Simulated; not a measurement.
Charge is removed step by step from the 7s level of Es+, starting from [Rn] 5f11 7s1. Method: non-relativistic Kohn-Sham, PBE, spin-unpolarised, spherical densities, point nucleus; relativity is left out, which matters for an element this heavy; computed with a radial shooting solver on a logarithmic mesh with Libxc functionals. At the starting occupation the eigenvalue is -7.820 eV. Estimate the energy to remove one whole electron from this level, the eigenvalue at the end, and how far E(n) bends from a straight line.

Answer. Delta-SCF 10.299 eV; final eigenvalue -12.702 eV; the deviation from the straight line is -0.631 eV at 0.5 electron removed, the largest on the grid computed. Slater's transition state (half an electron removed) gives 10.281 eV. Integrating minus the eigenvalue over the occupation (Janak's theorem) gives 10.298 eV. The mean slope of the eigenvalue, de/dn, is 4.88 eV per electron. Ionisation energy of Es+ in the NIST Atomic Spectra Database: 12.2 eV (semi-empirical).

Beside tabulated values, note that spin-unpolarised runs miss the spin-polarisation part of the exchange energy of open shells.

Cost: 9 timed runs behind this took 0.19 to 0.21 s of wall time each (median 0.2 s), on one thread (processor not recorded).
